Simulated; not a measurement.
Ionisation ladder of cadmium, from Cd22+ to Cd43+. Each ion is in the ground configuration listed by NIST, and IE = E(next ion) - E(this ion). Method: scalar-relativistic Kohn-Sham, PBEsol, spin-polarised, spherical densities, finite nucleus; open shells are filled with parallel spins first (spin-orbit coupling, left out, can overturn this in heavy ions); Fermi nuclear charge, rms radius 4.6087 fm; computed with a radial shooting solver on a logarithmic mesh with Libxc functionals.

| species | configuration | E (hartree) | IE, Delta-SCF (eV) | -e(HOMO) (eV) | HOMO | <r> HOMO (bohr) | IE, NIST (eV) | kind | error (eV) |
|---|---|---|---|---|---|---|---|---|---|
| Cd22+ | [Ar] 3d8 | -5350.41399 | 1098.5 | 1065.0 | 3d down | 0.315 | 1095 | theory | +3.5 |
| Cd23+ | [Ar] 3d7 | -5310.04647 | 1166.8 | 1132.7 | 3d down | 0.311 | 1167 | theory | -0.2 |
| Cd24+ | [Ar] 3d6 | -5267.16739 | 1236.2 | 1201.7 | 3d down | 0.307 | 1237 | theory | -0.8 |
| Cd25+ | [Ar] 3d5 | -5221.73792 | 1327.5 | 1291.2 | 3d up | 0.301 | 1320 | theory | +7.5 |
| Cd26+ | [Ar] 3d4 | -5172.95245 | 1401.6 | 1364.7 | 3d up | 0.297 | 1401 | theory | +0.6 |
| Cd27+ | [Ar] 3d3 | -5121.44364 | 1476.9 | 1439.5 | 3d up | 0.293 | 1477 | theory | -0.1 |
| Cd28+ | [Ar] 3d2 | -5067.16683 | 1553.4 | 1515.4 | 3d up | 0.289 | 1558 | theory | -4.6 |
| Cd29+ | [Ar] 3d1 | -5010.08124 | 1630.8 | 1592.3 | 3d up | 0.286 | 1635 | theory | -4.2 |
| Cd30+ | [Ar] | -4950.15164 | 1869.5 | 1835.4 | 3p | 0.317 | 1852 | semi-emp. | +17.5 |
| Cd31+ | [Ne] 3s2 3p5 | -4881.44892 | 1938.8 | 1904.8 | 3p down | 0.315 | 1918 | semi-emp. | +20.9 |
| Cd32+ | [Ne] 3s2 3p4 | -4810.19861 | 2007.3 | 1973.9 | 3p down | 0.312 | 1998 | semi-emp. | +9.3 |
| Cd33+ | [Ne] 3s2 3p3 | -4736.43314 | 2098.3 | 2062.8 | 3p up | 0.309 | 2091 | semi-emp. | +7.3 |
| Cd34+ | [Ne] 3s2 3p2 | -4659.32096 | 2170.3 | 2135.0 | 3p up | 0.307 | 2195 | semi-emp. | -24.7 |
| Cd35+ | [Ne] 3s2 3p1 | -4579.56288 | 2241.3 | 2206.6 | 3p up | 0.305 | 2250 | semi-emp. | -8.7 |
| Cd36+ | [Ne] 3s2 | -4497.19509 | 2426.2 | 2395.2 | 3s | 0.313 | 2427 | semi-emp. | -0.8 |
| Cd37+ | [Ne] 3s1 | -4408.03457 | 2503.4 | 2472.2 | 3s up | 0.311 | 2498.6 | semi-emp. | +4.8 |
| Cd38+ | [Ne] | -4316.03533 | 5898.8 | 5801.5 | 2p | 0.112 | 5839 | semi-emp. | +59.8 |
| Cd39+ | [He] 2s2 2p5 | -4099.25964 | 6096.1 | 5999.3 | 2p down | 0.111 | 6039 | semi-emp. | +57.1 |
| Cd40+ | [He] 2s2 2p4 | -3875.23132 | 6290.4 | 6195.6 | 2p down | 0.110 | 6257 | semi-emp. | +33.4 |
| Cd41+ | [He] 2s2 2p3 | -3644.06413 | 6557.1 | 6455.0 | 2p up | 0.109 | 6460 | semi-emp. | +97.1 |
| Cd42+ | [He] 2s2 2p2 | -3403.09390 | 6763.5 | 6661.9 | 2p up | 0.108 | 6869 | semi-emp. | -105.5 |
| Cd43+ | [He] 2s2 2p1 | -3154.53971 | 6966.4 | 6867.1 | 2p up | 0.107 | 7109 | semi-emp. | -142.6 |

Reference values: NIST Atomic Spectra Database (exp. = measured, semi-emp. = semi-empirical, theory = theoretical value adopted there). The ionisation energy per charge of the ion left behind rises most, in proportion, at Cd38+ ([Ne]), from 65.880 to 151.25 eV. Against the entries that are not theoretical the mean signed error is +0.1 % and the largest -2.0 %. Open shells are spherical and high-spin; term and fine-structure splittings are not resolved.

Cost: 23 timed runs behind this took 0.06 to 0.15 s of wall time each (median 0.12 s), on one thread (processor not recorded).
